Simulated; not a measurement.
The numbers below are computed, except where a source is named.
Pa3+, 88 electrons, occupied as [Xe] 4f14 5d10 5f3 6s1 6p6 (not the ground configuration).

Code: a radial shooting solver on a logarithmic mesh with Libxc functionals. Model: scalar-relativistic Kohn-Sham, PBEsol, spin-polarised, spherical densities, finite nucleus; open shells are filled with parallel spins first (spin-orbit coupling, left out, can overturn this in heavy ions); Fermi nuclear charge, rms radius 5.6995 fm.

Energy parts (hartree):
total: -27181.0619
kinetic: 31780.2501
electron-nucleus: -68579.0660
Hartree: 10073.1252
exchange-correlation: -455.3712

Orbitals (lengths in bohr, moments of r in powers of bohr):
\begin{tabular}{lrrrr}
orbital & occ. & eigenvalue (hartree) & <r^4> & <r> \\ \hline
1s up & 1 & -4148.069 & 2.079e-07 & 0.01388 \\
1s down & 1 & -4148.067 & 2.079e-07 & 0.01388 \\
2s up & 1 & -773.1112 & 0.00002862 & 0.05829 \\
2s down & 1 & -773.1096 & 0.00002862 & 0.05829 \\
2p up & 3 & -645.3599 & 0.00002574 & 0.05413 \\
2p down & 3 & -645.3584 & 0.00002574 & 0.05413 \\
3s up & 1 & -195.0419 & 0.001011 & 0.1503 \\
3s down & 1 & -195.0319 & 0.001011 & 0.1503 \\
3p up & 3 & -159.4557 & 0.001195 & 0.1543 \\
3p down & 3 & -159.4453 & 0.001195 & 0.1543 \\
3d up & 5 & -127.9293 & 0.0009212 & 0.1403 \\
3d down & 5 & -127.9210 & 0.0009211 & 0.1403 \\
4s up & 1 & -49.90431 & 0.02058 & 0.3261 \\
4s down & 1 & -49.89600 & 0.02058 & 0.3261 \\
4p up & 3 & -38.26628 & 0.02844 & 0.3507 \\
4p down & 3 & -38.25855 & 0.02844 & 0.3507 \\
4d up & 5 & -26.33792 & 0.03596 & 0.3643 \\
4d down & 5 & -26.32949 & 0.03593 & 0.3643 \\
4f up & 7 & -13.62531 & 0.04259 & 0.3623 \\
4f down & 7 & -13.61385 & 0.04249 & 0.3622 \\
5s up & 1 & -11.62214 & 0.3813 & 0.6828 \\
5s down & 1 & -11.58730 & 0.3785 & 0.6818 \\
5p up & 3 & -8.05347 & 0.6318 & 0.7693 \\
5p down & 3 & -8.00659 & 0.6245 & 0.7674 \\
5d up & 5 & -4.25294 & 1.344 & 0.9100 \\
5d down & 5 & -4.18754 & 1.321 & 0.9059 \\
6s up & 1 & -2.53653 & 8.944 & 1.501 \\
6s down & 0 & -2.44174 & 9.232 & 1.510 \\
6p up & 3 & -1.66573 & 19.58 & 1.814 \\
6p down & 3 & -1.58807 & 20.88 & 1.839 \\
5f up & 3 & -0.92647 & 13.88 & 1.483 \\
5f down & 0 & -0.84433 & 16.03 & 1.514 \\
\end{tabular}

The highest occupied level is 5f up at -25.211 eV. The configuration is held as typed, so some empty levels lie below it. Spin moment in Bohr magnetons: 4. The density falls to 0.001 e/bohr^3 at r = 3.66 bohr. The electron density at the nucleus is 6.288e+06 e/bohr^3 (large components only). The spin density at the nucleus is 1251 e/bohr^3 (1s 4, 2s 0, 3s -4, 4s 4, 5s -24, 6s 1271).

Timing: the run behind this took 0.31 s on one thread (processor not recorded).
